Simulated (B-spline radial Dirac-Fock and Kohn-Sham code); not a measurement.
X-ray scattering factor of No²⁴⁺

System: nobelium as No²⁴⁺, configuration 1s2 2s2 2p6 3s2 3p6 3d10 4s2 4p6 4d10 4f14 5s2 5p6 5d10.

The run's input, task.json:

```json
{"items": [{
  "Z": 102,
  "q": 24,
  "cfg": [[1, 0, 2], [2, 0, 2], [2, 1, 6], [3, 0, 2], [3, 1, 6], [3, 2, 10], [4, 0, 2], [4, 1, 6], [4, 2, 10], [4, 3, 14], [5, 0, 2], [5, 1, 6], [5, 2, 10]],
  "A": 259,
  "rrms": 5.8989,
  "do": ["scatter"],
  "s": [0.0, 0.05, 0.1, 0.15, 0.2, 0.25, 0.3, 0.35, 0.4, 0.45, 0.5, 0.6, 0.7, 0.8, 0.9, 1.0, 1.1, 1.2, 1.4, 1.6, 1.8, 2.0, 2.5, 3.0, 3.5, 4.0, 5.0, 6.0],
  "pz": [0, 0.1, 0.2, 0.3, 0.4, 0.5, 0.6, 0.8, 1.0, 1.2, 1.4, 1.6, 1.8, 2.0, 2.5, 3.0, 4.0, 5.0, 7.0, 10.0, 15.0, 20.0, 30.0, 40.0, 60.0, 100.0],
  "hv_scatter": [1000, 5000, 10000, 20000, 30000, 50000, 100000, 1000000]
}]}
```

Launch: `python xray_run.py task.json out`

These are calculated numbers from a radial atomic solver; the model is relativistic Hartree-Fock (Dirac-Fock) wave functions, averaged over the configuration. f₀ is the Fourier transform of the spherical electron density, S the Waller-Hartree incoherent function, and s = sin θ/λ.

| s (Å⁻¹) | f₀ | S |
| --- | --- | --- |
| 0 | 78.000 | 0.000 |
| 0.05 | 77.792 | 0.170 |
| 0.1 | 77.173 | 0.668 |
| 0.15 | 76.162 | 1.463 |
| 0.2 | 74.790 | 2.511 |
| 0.25 | 73.098 | 3.755 |
| 0.3 | 71.132 | 5.139 |
| 0.35 | 68.945 | 6.609 |
| 0.4 | 66.592 | 8.122 |
| 0.45 | 64.127 | 9.644 |
| 0.5 | 61.602 | 11.156 |
| 0.6 | 56.558 | 14.110 |
| 0.7 | 51.763 | 16.965 |
| 0.8 | 47.403 | 19.738 |
| 0.9 | 43.558 | 22.429 |
| 1 | 40.221 | 25.012 |
| 1.1 | 37.332 | 27.454 |
| 1.2 | 34.807 | 29.724 |
| 1.4 | 30.528 | 33.720 |
| 1.6 | 26.912 | 37.075 |
| 1.8 | 23.768 | 39.978 |
| 2 | 21.075 | 42.589 |
| 2.5 | 16.348 | 48.342 |
| 3 | 13.780 | 53.232 |
| 3.5 | 12.107 | 57.215 |
| 4 | 10.618 | 60.300 |
| 5 | 7.922 | 64.574 |
| 6 | 6.114 | 67.475 |

f₀ starts at the number of electrons, 78, and has fallen to half at s ≈ 1.04 Å⁻¹. The sum of ⟨r²⟩ over the electrons is 11.34 bohr².
